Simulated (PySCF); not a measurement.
# Substituent effects on chemical shifts

Parent skeleton `[CH2:1]=[C:2]([CH3:3])[O:4][SiH2-:5]`; one hydrogen on atom 5 is replaced by X. Hydrogens on one atom are averaged.

PySCF calculation with coordinates at the GFN2-xTB level and GIAO PBE0/pcSseg-1 shieldings; one conformer, no solvent, one averaged value for each set of equivalent atoms, relativity neglected.

Referencing at the same level of theory: ¹³C (186.93 ppm) and ²⁹Si (349.16 ppm) and ¹H (31.72 ppm) against TMS; H2O for ¹⁷O (336.08 ppm).

Parent (X = H): C1 76.7, C2 174.0, C3 22.6, O4 143.2, Si5 -12.9, H(C1) 3.23, H(C3) 2.01, H(Si5) 6.11 ppm. Effects are Δδ = δ(X) − δ(H), positive for deshielding.

Four derivatives gave (Δδ, ppm):
| compound | C1 | C2 | C3 | O4 | Si5 | H(C1) | H(C3) | H(Si5) |
| --- | --- | --- | --- | --- | --- | --- | --- | --- |
| 1 | -3.0 | -6.8 | +0.6 | +54.1 | +91.0 | -0.12 | +0.27 | +1.29 |
| 2 | -2.1 | -1.9 | +2.8 | +36.4 | +63.6 | -0.09 | +0.20 | -0.04 |
| 3 | +8.7 | +1.9 | +2.7 | -7.4 | +54.3 | +0.27 | -0.39 | +0.09 |
| 4 | -1.1 | -3.8 | -1.1 | +10.0 | +32.3 | -0.08 | +0.24 | +0.14 |

Their substituents are CH2OCH3, F, N-pyrrolidinyl, PH2. Which is which?

Results:

1: X = F (C=C(C)O[SiH-]F); 2: X = N-pyrrolidinyl (C=C(C)O[SiH-]N1CCCC1); 3: X = CH2OCH3 (C=C(C)O[SiH-]COC); 4: X = PH2 (C=C(C)O[SiH-]P).

Experimental scales use liquid or dissolved standards, which lie at an offset from isolated H2O (liquid H2O: subtract about 36 ppm).

Timing: 5 timed runs behind this (PBE0/pcSseg-1 NMR shielding; inputs of 12 to 24 atoms) needed 13 to 59 s of wall time each (median 36 s), on one thread of various AMD EPYC and Arm Neoverse processors. The hosts were shared with other jobs.
